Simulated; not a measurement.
CH3FZn can be A, `F[CH2][ZnH]`, or B, `[CH3][Zn][F]`.

Gas-phase electronic energies from the program, PBE0-D4/def2-TZVP geometries. CBS: MP2 limit from def2 TZ/QZ plus the TZ coupled-cluster correction, frozen cores. DFT in def2-TZVPP. Scalar relativity is left out up to krypton.

(1) Which isomer does CCSD(T)/CBS put lower? Give the gap. (Estimate.)

(2) Give E(B) − E(A) in kJ/mol with CCSD(T)/def2-TZVPP, HF/def2-TZVPP, PBE0-D4, BLYP-D4, ωB97M-V, r2SCAN-D4, MP2/def2-TZVPP. (An estimate is asked.)

(3) Does the order hold for the free energy at 298.15 K (harmonic terms from PBE0-D4)? (An estimate is asked.)

Largest T1 diagnostic: 0.016.

Answers

(1) The program gave: B, by 216.4 kJ/mol.

(2) The program gave: CCSD(T)/def2-TZVPP -207.1, HF/def2-TZVPP -201.0, PBE0-D4 -199.9, BLYP-D4 -197.4, ωB97M-V -200.2, r2SCAN-D4 -206.3, MP2/def2-TZVPP -220.7. None reverses the order clearly.

(3) Computed: Yes: G(B) − G(A) = -206.2 kJ/mol.

In def2-TZVPP, CCSD(T) changes the Hartree–Fock value by −6.1 kJ/mol (the triples alone add +0.1 kJ/mol) and MP2 by −19.7 kJ/mol. Leaving LDA and LC-ωPBE aside and taking each functional with its dispersion term where it has one, the values, not all of them listed here, spread over 15.7 kJ/mol, from PBE-QIDH to revPBE-D4.

Wall-clock times of runs on species here (6 atoms): revPBE-D4/def2-TZVPP single point (2 runs), 0.65 to 1.9 s each; PBE0-D4/def2-TZVP vibrational analysis (2 runs), 15 to 54 s each. They ran on 2 to 4 threads of Intel Xeon 6975P-C or Intel Xeon Platinum 8175M. The hosts were shared, so the times are rough. The program was a development build.
